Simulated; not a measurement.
The gradient vanishes at this geometry of H6O3Si3, reached from a start meant as H6O3Si3 (point group C1).

```xyz
12

Si     0.6219     0.7152     0.7661
O      1.4227    -0.3128     1.7377
Si     1.1046    -1.6804     0.7201
O     -0.8932     0.5501    -1.9947
Si    -0.6638    -0.6582    -0.8799
O     -0.6107     1.5459     1.4486
H      2.2188    -1.4793    -0.3123
H      1.4421     1.7130     0.0602
H     -1.3940     1.3181    -1.7124
H     -1.1753     1.0815     2.0709
H     -0.1099    -1.7926    -1.6635
H     -1.9634    -1.0006    -0.2407
```
Charge 0, spin multiplicity 1.

Is this stationary point a minimum or a saddle point for PBE0/def2-TZVP, restricted? Give the evidence from the Hessian.

Minimum. Vibrational wavenumbers (cm⁻¹): 52, 125, 142, 162, 182, 238, 266, 307, 344, 393, 470, 521 (the lowest ones). Another start of this set ends 109.7 kcal/mol lower at this level (the intended structure, SMILES O1[SiH2]O[SiH2]O[SiH2]1; D3h).
